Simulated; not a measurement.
Reaction (formal exchange of groups at the Si–C bond): `N/C([SiH3])=C\O` + `O[Si](F)(Cl)Br` → `O[Si]([SiH3])(Cl)Br` + `N/C(F)=C\O`

Isolated molecules relaxed with PBE0-D4/def2-TZVP; ΔE leaves out vibrations. CCSD(T)/CBS is the MP2 limit (def2-TZVPP, def2-QZVPP) plus CCSD(T) − MP2 in def2-TZVPP, frozen cores. Double bonds are as drawn, so ΔE can hold a change between cis and trans. Functionals use def2-TZVPP. B3LYP here is the variant with VWN-RPA as its local correlation; programs differ in this. For Br outer-core shells are correlated without core-valence functions, which leaves a few kJ/mol of doubt a bond. Scalar relativity is left out up to krypton. One conformer a species, not always the lowest.

(1) Is it downhill or uphill in electronic energy at CCSD(T)/CBS, and by how much? (Estimate.)

(2) What do these levels give: r2SCAN-D4, PBE0-D4, B3LYP-D4, B2PLYP, r2SCAN, PBE0, MP2/def2-TZVPP, SCS-MP2/def2-TZVPP, CCSD/def2-TZVPP, CCSD(T)/def2-TZVPP, HF/def2-QZVPP, MP2/def2-QZVPP? (An estimate is asked.)

Largest T1 diagnostic among the species: 0.013.

## Answers

(1) The program gave: Uphill: ΔE = +2.30 eV.

(2) The calculation gave: r2SCAN-D4 2.17, PBE0-D4 2.03, B3LYP-D4 2.12, B2PLYP 2.25, r2SCAN 2.17, PBE0 2.03, MP2/def2-TZVPP 2.43, SCS-MP2/def2-TZVPP 2.38, CCSD/def2-TZVPP 2.28, CCSD(T)/def2-TZVPP 2.27, HF/def2-QZVPP 2.35, MP2/def2-QZVPP 2.46 eV.

From PBE to PBE0 (25 % exact exchange), in def2-TZVPP and without D4, ΔE moves by +0.11 eV.

Wall times of runs on species here (6 to 12 atoms): PBE0-D4/def2-TZVPP single point (4 runs), 3.1 to 13 s each; r2SCAN-D4/def2-TZVPP single point (4 runs), 4.8 to 14 s each; PBE0-D4/def2-TZVP relaxation (4 runs), 29 s to 1.7 min each; CCSD(T)/def2-TZVPP single point (4 runs), 2.2 to 5.3 min each. They ran on 2 to 4 threads of Arm Neoverse V1 (where recorded). Some hosts were shared, and the program was a development build.
